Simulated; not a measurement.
Consider the redistribution: `C[S][Au]` + `CO[SiH2]S` → `C[O][Au]` + `CS[SiH2]S`.

Gas-phase electronic energies from the program, PBE0-D4/def2-TZVP geometries. CCSD(T)/CBS adds triple-zeta CCSD(T) − MP2 to the extrapolated MP2 energy (def2 sets, frozen cores). This one scheme is used for every species. Functionals use def2-TZVPP. Elements past krypton have def2 core potentials. For Au outer-core shells are correlated without core-valence functions, which leaves a few kJ/mol of doubt a bond. Each species was taken in one conformer, which may not be the lowest.

`C[S][Au]`:

```xyz
6

C    -0.193   -0.575    0.096
S     0.979    0.717    0.574
Au    0.458    2.443   -0.751
H     0.051   -1.426    0.737
H    -0.070   -0.876   -0.942
H    -1.225   -0.282    0.286
```

`CO[SiH2]S`:

Cartesian coordinates in Å:
```
C 1.568 -0.360 0.476
O 0.340 0.329 0.570
Si -0.787 0.288 -0.618
S -2.579 1.196 0.060
H 2.056 -0.318 1.451
H 1.422 -1.412 0.205
H 2.229 0.104 -0.264
H -1.012 -1.129 -1.012
H -0.375 1.085 -1.802
H -2.864 0.217 0.935
```

`C[O][Au]`:

Z-matrix (Å, degrees):
```
C
O 1 1.399
H 1 1.099 2 105.6
H 1 1.097 2 113.4 3 -117.6
H 1 1.097 2 113.4 3 117.6
Au 2 1.958 1 115.7 3 -180.0
```

`CS[SiH2]S`:

```xyz
10

C     1.437    0.381    0.870
S    -0.288    0.899    1.105
Si   -1.110    0.281   -0.747
S    -0.880   -1.809   -1.134
H     1.489   -0.678    0.620
H     1.948    0.552    1.817
H     1.918    0.973    0.092
H    -0.423    0.907   -1.904
H    -2.534    0.687   -0.681
H    -1.557   -2.193   -0.038
```

CCSD(T)/CBS gives +1.88 eV.

Task: Another level gave +1.83 eV. Which?
A. PBE-QIDH/def2-TZVPP
B. RPA@PBE/def2-TZVPP
C. HF/def2-TZVPP
D. CAM-B3LYP-D4/def2-TZVPP

Result: D. CAM-B3LYP-D4 1.83, RPA@PBE/def2-TZVPP 1.69, HF/def2-TZVPP 2.05, PBE-QIDH 1.90 eV.

Largest T1 diagnostic among the species: 0.033, so the coupled-cluster value is less sure than usual.

In def2-TZVPP, CCSD(T) changes the Hartree–Fock value by −0.21 eV (the triples alone add −0.06 eV) and MP2 changes it by −0.07 eV. From r2SCAN to r2SCAN0 (25 % exact exchange), in def2-TZVPP and without D4, ΔE moves by +0.14 eV.

CCSD(T)/CBS has its own doubt, a few kJ/mol and more with outer-core shells, so smaller differences from it don't rank the levels.

Wall times of runs on species here (6 to 10 atoms): PBE0-D4/def2-TZVPP single point (4 runs), 1.2 to 4.4 s each on 2 threads; B3LYP-D4/def2-TZVPP single point (4 runs), 1.5 to 6.5 s each on 2 threads; PBE0-D4/def2-TZVP relaxation (4 runs), 7 to 43 s each on 2 threads, plus one NVIDIA H100 GPU for one of the runs; PBE0-D4/def2-TZVP vibrational analysis (4 runs), 18 s to 2.7 min each on 2 threads, plus one NVIDIA H100 GPU for one of the runs. They ran on AMD EPYC 7B13 or AMD EPYC 7R13 (where recorded). Some hosts and some GPUs were shared, so the times are rough. The program was a development build.
